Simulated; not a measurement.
Stepwise reaction of `[Br][InH][Br]` with methanol, as a gas-phase model of exchange steps in deposition or etching. ΔE in kJ/mol; ΔG adds harmonic PBE0-D4 terms to CCSD(T)/CBS, at 1 bar.

Calculated with an electronic-structure code (gas phase, PBE0-D4/def2-TZVP geometries, no zero-point term in ΔE). CCSD(T)/CBS adds triple-zeta CCSD(T) − MP2 to the extrapolated MP2 energy (def2 sets, frozen cores). This one scheme is used for every species. DFT in def2-TZVPP. B3LYP here is the variant with VWN-RPA as its local correlation; programs differ in this. def2 core potentials past Kr. For Br, In outer-core shells are correlated without core-valence functions, which leaves a few kJ/mol of doubt a bond. Scalar relativity is left out up to krypton. Each species was taken in one conformer, which may not be the lowest.

```
step                                         reaction  PBE-D4  B3LYP-D4  ωB97M-V  CCSD(T)/CBS  ΔG(600 K)
   1  `[Br][InH][Br]` + CH₃OH → `C[O][InH][Br]` + HBr    99.0     103.1    106.1        102.3       95.0
```

Task: Give the row of step 2, `C[O][InH][Br]` + CH₃OH → `C[O][InH][O]C` + HBr. (An estimate is asked.)

Result: the program gave:
| step | reaction | PBE-D4 | B3LYP-D4 | ωB97M-V | CCSD(T)/CBS | ΔG(600 K) |
| --- | --- | --- | --- | --- | --- | --- |
| 2 | `C[O][InH][Br]` + CH₃OH → `C[O][InH][O]C` + HBr | 115.5 | 117.8 | 120.8 | 117.7 | 103.8 |

Task: By hand: ΔE of the 2 steps together at CCSD(T)/CBS.

Result: (102.3) + (117.7) = 220.0 kJ/mol, or 110.0 kJ/mol a step.

In ΔE each step is higher than the one before. All are uphill at CCSD(T)/CBS. ΔG lies between 95.0 and 103.8 kJ/mol a step. PBE-D4 differs from CCSD(T)/CBS by -3.3 to -2.2 kJ/mol a step. Isolated molecules leave out the surface, adducts and barriers. Largest T1 diagnostic: 0.017.

Wall times of runs on species here (2 to 12 atoms): PBE-D4/def2-TZVPP single point (5 runs), 0.55 to 3.1 s each; B3LYP-D4/def2-TZVPP single point (5 runs), 0.55 to 6 s each; PBE0-D4/def2-TZVP relaxation (5 runs), 2.5 s to 2.6 min each; PBE0-D4/def2-TZVP vibrational analysis (5 runs), 3.5 s to 3.9 min each. They ran on 2 to 4 threads of various AMD EPYC and Arm Neoverse processors (where recorded). Some hosts were shared, so the times are rough. The program was a development build.
